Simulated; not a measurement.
Results of a calculation; reference values are marked as such.
Q: Species: Sg3+. Configuration: [Rn] 5f14 6d3. Code: a radial shooting solver on a logarithmic mesh with Libxc functionals. Model: Dirac Kohn-Sham, PW91, spin-unpolarised, spherical densities, point nucleus; open shells fill j = l - 1/2 first. Some entries of the table are withheld. Estimate them.

orbital  occ.  eigenvalue (eV)  <r> (bohr)
1s1/2       2        -165978.4         (1)
2s1/2       2        -32865.29     0.04451
2p1/2       2        -31792.41     0.03519
2p3/2       4        -23794.26     0.04757
3s1/2       2        -8675.916      0.1172
3p1/2       2        -8196.619      0.1092
3p3/2       4        -6286.359      0.1313
3d3/2       4        -5588.173      0.1122
3d5/2       6        -5241.398      0.1184
4s1/2       2        -2412.269      0.2521
4p1/2       2        -2189.444      0.2487
4p3/2       4        -1657.474      0.2898
4d3/2       4        -1323.821         (2)
4d5/2       6        -1233.547         (3)
4f5/2       6        -794.2619      0.2738
4f7/2       8        -768.3599      0.2791
5s1/2       2        -605.4007      0.5053
5p1/2       2              (4)         (5)
5p3/2       4              (6)         (7)
5d3/2       4        -231.7320      0.6470
5d5/2       6        -210.7470      0.6741
6s1/2       2              (8)       1.080
6p1/2       2         -87.3081       1.179
6p3/2       4         -61.9231       1.429
5f5/2       6         -58.4089      0.8517
5f7/2       8         -54.7046      0.8753
6d3/2       3         -29.8382         (9)
6d5/2       0         -27.9798        (10)

A: 
(1) 1s1/2 <r> (bohr): 0.01081
(2) 4d3/2 <r> (bohr): 0.2821
(3) 4d5/2 <r> (bohr): 0.2934
(4) 5p1/2 eigenvalue (eV): -510.7684
(5) 5p1/2 <r> (bohr): 0.5178
(6) 5p3/2 eigenvalue (eV): -365.6987
(7) 5p3/2 <r> (bohr): 0.6018
(8) 6s1/2 eigenvalue (eV): -117.7110
(9) 6d3/2 <r> (bohr): 1.934
(10) 6d5/2 <r> (bohr): 2.040

Run time: the calculation behind this took 0.26 s of wall time on one thread (processor not recorded).
